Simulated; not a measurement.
The multiplicity was assumed; other spin states weren't computed. The geometry has D8h symmetry (within 0.05 Å) and had no frequency check at the DFT level, so a distortion to lower symmetry isn't ruled out.

Cartesian coordinates (Å):
```xyz
9

Co     0.0000     0.0000     0.0024
B      2.0588     0.0003     0.0024
B      1.4556     1.4560    -0.0018
B     -0.0003     2.0588    -0.0051
B     -1.4560     1.4555    -0.0056
B     -2.0588    -0.0003    -0.0030
B     -1.4555    -1.4560     0.0012
B      0.0004    -2.0588     0.0044
B      1.4561    -1.4555     0.0049
```
Charge -1, spin multiplicity 1.

Problem. Give the HOMO, HOMO–LUMO gap, total energy and LUMO at the level r2SCAN-D4/def2-SVPD // PBE-D3(BJ)/def2-SVP.

Solution. 
```
Property              Result
-------------  -------------
HOMO                -1.61 eV
HOMO–LUMO gap        1.50 eV
total energy   -1581.0671 Ha
LUMO                -0.12 eV
```
